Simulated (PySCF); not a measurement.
Al2(mu-F)2(H)4 (Al2F2H4), SMILES [F][AlH2].[AlH2][F] (of the two monomers; the molecule is their bridged dimer), neutral, multiplicity 1. Atoms are numbered in the order given.

```xyz
8

Al     0.0000     0.0000    -1.4144
Al     0.0000     0.0000     1.4144
F      0.0000     1.1887     0.0000
H     -1.4165     0.0000    -2.0995
H      1.4165     0.0000    -2.0995
F      0.0000    -1.1887     0.0000
H     -1.4165     0.0000     2.0995
H      1.4165     0.0000     2.0995
```

Geometry optimised at ωB97X-D3(BJ)/def2-SVP. The isomer is the one that the SMILES or the coordinates give; other isomers of the formula were not compared.

Method: TDDFT-M06-2X/def2-SVPD (PySCF 2.14.0).

Vertical excitations. Isolated molecule, no solvent. State labels are in the subgroup D2h.

Computed UV-visible absorptions:
```tsv
state	symmetry	energy (eV)	λ (nm)	f	main pairs
S1	B1g	6.71	185	0.000	HOMO→LUMO 77 %, HOMO−1→LUMO+2 21 %
S2	Au	6.78	183	0.000	HOMO−1→LUMO 71 %, HOMO→LUMO+2 27 %
S3	B2g	7.77	160	0.000	HOMO−1→LUMO+4 55 %, HOMO−1→LUMO+1 27 %
S4	B3u	7.78	159	0.132	HOMO→LUMO+4 58 %, HOMO→LUMO+1 28 %
S5	B3u	8.29	150	0.180	HOMO→LUMO+1 52 %, HOMO−1→LUMO+3 29 %, HOMO→LUMO+4 11 %
S6	B2g	8.31	149	0.000	HOMO−1→LUMO+1 43 %, HOMO→LUMO+3 40 %, HOMO−1→LUMO+4 8 %
S7	Au	8.44	147	0.000	HOMO→LUMO+2 70 %, HOMO−1→LUMO 28 %
S8	B1g	8.52	146	0.000	HOMO−1→LUMO+2 77 %, HOMO→LUMO 21 %
S9	B3g	8.81	141	0.000	HOMO−2→LUMO 91 %
S10	B3u	9.10	136	0.412	HOMO→LUMO+5 45 %, HOMO→LUMO+4 19 %, HOMO−1→LUMO+3 17 %, HOMO→LUMO+1 12 %
T1	B1g	6.29	197	0	HOMO→LUMO 71 %, HOMO−1→LUMO+2 24 %
T2	Au	6.35	195	0	HOMO−1→LUMO 66 %, HOMO→LUMO+2 29 %
T3	B2g	7.18	173	0	HOMO−1→LUMO+4 49 %, HOMO→LUMO+6 22 %, HOMO−1→LUMO+1 10 %, HOMO→LUMO+3 8 %
T4	B3u	7.21	172	0	HOMO→LUMO+4 50 %, HOMO−1→LUMO+6 21 %, HOMO→LUMO+1 9 %, HOMO−1→LUMO+3 8 %
```
Triplets are in the Tamm–Dancoff approximation, which puts them higher than full response would, so one can lie above its singlet here.
